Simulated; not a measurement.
`NC=C(F)F` + `[AlH3]` → `FC(F)=[CH][AlH2]` + NH₃  (formal exchange of groups at a C–N bond)

Calculated with an electronic-structure code (gas phase, PBE0-D4/def2-TZVP geometries, no zero-point term in ΔE). CCSD(T)/CBS is the MP2 limit (def2-TZVPP, def2-QZVPP) plus CCSD(T) − MP2 in def2-TZVPP, frozen cores. This one scheme is used for every species. Functionals use def2-TZVPP. B3LYP here is the variant with VWN-RPA as its local correlation; programs differ in this. HSE06 is defined as in plane-wave codes. One conformer a species, not always the lowest.

`NC=C(F)F`:

```xyz
8

N    -1.101    0.166   -0.699
C     0.183    0.422   -0.213
C     0.745   -0.206    0.804
F     1.906    0.114    1.343
F     0.191   -1.221    1.450
H    -1.144    0.156   -1.707
H    -1.506   -0.681   -0.327
H     0.725    1.249   -0.651
```

`[AlH3]`:

```xyz
4

Al    0.000    0.000    0.000
H     1.433    0.101    0.671
H    -1.232    0.764    0.642
H    -0.201   -0.866   -1.313
```

`FC(F)=[CH][AlH2]`:

Z-matrix (Å, degrees):
```
C
F 1 1.314
C 1 1.323 2 125.6
F 1 1.315 2 108.2 3 180.0
Al 3 1.928 1 124.4 2 -0.0
H 3 1.086 1 113.4 2 180.0
H 5 1.582 3 120.5 1 -0.1
H 5 1.584 3 117.5 1 179.9
```

NH₃:

```xyz
4

N    -0.156    0.056   -0.228
H    -0.165    0.824    0.432
H    -0.491   -0.763    0.264
H     0.812   -0.117   -0.469
```

Task: Is it downhill or uphill in electronic energy at CCSD(T)/CBS, and by how much? (Estimate.)

Result: The calculation gave: Downhill: ΔE = -107.9 kJ/mol.

Task: What do these levels give: LDA (SPW92), PBE-D4, r2SCAN-D4, B97M-V, PBE0-D4, B3LYP-D4, HSE06-D4, CAM-B3LYP-D4, r2SCAN0, HF/def2-SVP, MP2/def2-TZVPP, SCS-MP2/def2-QZVPP? (Best estimate.)

Result: Computed: LDA (SPW92) -90.0, PBE-D4 -98.8, r2SCAN-D4 -108.1, B97M-V -101.9, PBE0-D4 -100.3, B3LYP-D4 -99.6, HSE06-D4 -100.6, CAM-B3LYP-D4 -97.6, r2SCAN0 -107.0, HF/def2-SVP -87.7, MP2/def2-TZVPP -114.9, SCS-MP2/def2-QZVPP -109.0 kJ/mol.

Largest T1 diagnostic among the species: 0.012.

Leaving LDA and LC-ωPBE aside and taking each functional with its dispersion term where it has one, the values, not all of them listed here, spread over 11.3 kJ/mol, from r2SCAN-D4 to revPBE-D4. LDA lies +8.4 kJ/mol from PBE without D4. At CCSD(T), def2-SVP lies +20.2 kJ/mol from the extrapolated value and def2-TZVPP +0.9 kJ/mol.

Wall-clock times of runs on species here (4 to 8 atoms): HSE06-D4/def2-TZVPP single point, 0.4 s; CAM-B3LYP-D4/def2-TZVPP single point (4 runs), 0.45 to 7.5 s each; B3LYP-D4/def2-TZVPP single point (4 runs), 0.5 to 10 s each; r2SCAN-D4/def2-TZVPP single point (4 runs), 0.85 to 12 s each; PBE0-D4/def2-TZVP relaxation (4 runs), 1.1 to 78 s each; PBE0-D4/def2-TZVP vibrational analysis (4 runs), 6 s to 4 min each. They ran on 2 threads of various AMD EPYC, Arm Neoverse and Intel Xeon processors (where recorded). Some hosts were shared with other jobs. The program was a development build.
